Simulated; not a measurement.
Fr VI, 82 electrons, occupied as [Hg] 6p2 (the NIST ground configuration).

Method: scalar-relativistic Kohn-Sham, r2SCAN, spin-polarised, spherical densities, finite nucleus; open shells are filled with parallel spins first (spin-orbit coupling, left out, can overturn this in heavy ions); meta-GGA in the generalised Kohn-Sham scheme; Fermi nuclear charge, rms radius 5.6951 fm; computed with a radial shooting solver on a logarithmic mesh with Libxc functionals.

Energy parts (hartree):
total: -24245.7302
kinetic: 27892.6692
electron-nucleus: -60719.8872
Hartree: 9008.1493
exchange-correlation: -426.6614

Orbitals (lengths in bohr, moments of r in powers of bohr; <r^-3> diverges for s and p1/2; r(max) is where P^2 peaks; r(90%) holds 90 % of the orbital's charge):
1s up: occ. 1; eigenvalue (hartree) -3729.441; r(max) 0.008953; <1/r> 111.3; r(90%) 0.0273
1s down: occ. 1; eigenvalue (hartree) -3729.437; r(max) 0.008953; <1/r> 111.3; r(90%) 0.0273
2s up: occ. 1; eigenvalue (hartree) -685.1546; r(max) 0.05251; <1/r> 26.23; r(90%) 0.0970
2s down: occ. 1; eigenvalue (hartree) -685.1541; r(max) 0.05251; <1/r> 26.23; r(90%) 0.0970
2p up: occ. 3; eigenvalue (hartree) -579.5940; <r^-3> 37610; r(max) 0.04426; <1/r> 22.50; r(90%) 0.0935
2p down: occ. 3; eigenvalue (hartree) -579.5917; <r^-3> 37610; r(max) 0.04426; <1/r> 22.50; r(90%) 0.0935
3s up: occ. 1; eigenvalue (hartree) -171.0105; r(max) 0.1482; <1/r> 9.714; r(90%) 0.235
3s down: occ. 1; eigenvalue (hartree) -171.0092; r(max) 0.1482; <1/r> 9.713; r(90%) 0.235
3p up: occ. 3; eigenvalue (hartree) -141.1416; <r^-3> 8946; r(max) 0.1496; <1/r> 8.648; r(90%) 0.244
3p down: occ. 3; eigenvalue (hartree) -141.1398; <r^-3> 8946; r(max) 0.1496; <1/r> 8.648; r(90%) 0.244
3d up: occ. 5; eigenvalue (hartree) -112.8705; <r^-3> 1039; r(max) 0.1222; <1/r> 8.063; r(90%) 0.230
3d down: occ. 5; eigenvalue (hartree) -112.8686; <r^-3> 1039; r(max) 0.1222; <1/r> 8.063; r(90%) 0.230
4s up: occ. 1; eigenvalue (hartree) -43.17976; r(max) 0.3316; <1/r> 4.206; r(90%) 0.501
4s down: occ. 1; eigenvalue (hartree) -43.17609; r(max) 0.3316; <1/r> 4.206; r(90%) 0.501
4p up: occ. 3; eigenvalue (hartree) -33.36387; <r^-3> 2274; r(max) 0.3516; <1/r> 3.751; r(90%) 0.541
4p down: occ. 3; eigenvalue (hartree) -33.36019; <r^-3> 2274; r(max) 0.3516; <1/r> 3.751; r(90%) 0.541
4d up: occ. 5; eigenvalue (hartree) -22.65927; <r^-3> 237.8; r(max) 0.3560; <1/r> 3.382; r(90%) 0.580
4d down: occ. 5; eigenvalue (hartree) -22.65505; <r^-3> 237.8; r(max) 0.3560; <1/r> 3.382; r(90%) 0.580
4f up: occ. 7; eigenvalue (hartree) -11.06036; <r^-3> 51.03; r(max) 0.3150; <1/r> 3.018; r(90%) 0.621
4f down: occ. 7; eigenvalue (hartree) -11.05565; <r^-3> 51.05; r(max) 0.3150; <1/r> 3.019; r(90%) 0.621
5s up: occ. 1; eigenvalue (hartree) -10.26254; r(max) 0.7047; <1/r> 1.834; r(90%) 1.06
5s down: occ. 1; eigenvalue (hartree) -10.25173; r(max) 0.7049; <1/r> 1.833; r(90%) 1.06
5p up: occ. 3; eigenvalue (hartree) -7.36202; <r^-3> 482.7; r(max) 0.7819; <1/r> 1.588; r(90%) 1.21
5p down: occ. 3; eigenvalue (hartree) -7.35455; <r^-3> 481.7; r(max) 0.7824; <1/r> 1.587; r(90%) 1.21
5d up: occ. 5; eigenvalue (hartree) -4.12034; <r^-3> 38.88; r(max) 0.9038; <1/r> 1.282; r(90%) 1.50
5d down: occ. 5; eigenvalue (hartree) -4.10657; <r^-3> 39.19; r(max) 0.9035; <1/r> 1.288; r(90%) 1.49
6s up: occ. 1; eigenvalue (hartree) -2.91750; r(max) 1.548; <1/r> 0.7809; r(90%) 2.35
6s down: occ. 1; eigenvalue (hartree) -2.81603; r(max) 1.529; <1/r> 0.7988; r(90%) 2.32
6p up: occ. 2; eigenvalue (hartree) -2.19093; <r^-3> 88.01; r(max) 1.807; <1/r> 0.6595; r(90%) 2.74
6p down: occ. 0; eigenvalue (hartree) -2.06644; <r^-3> 91.66; r(max) 1.793; <1/r> 0.6679; r(90%) 2.73

The highest occupied level is 6p up at -59.618 eV. For comparison, the ionisation energy in NIST's Atomic Spectra Database is 67 eV (theoretical). In exact Kohn-Sham theory the highest level is minus the ionisation energy, but local and semilocal functionals leave it too shallow, through self-interaction and a potential that decays too fast; potentials with the right tail come closer.

Run time: the calculation behind this took 0.35 s of wall time on one thread (processor not recorded).
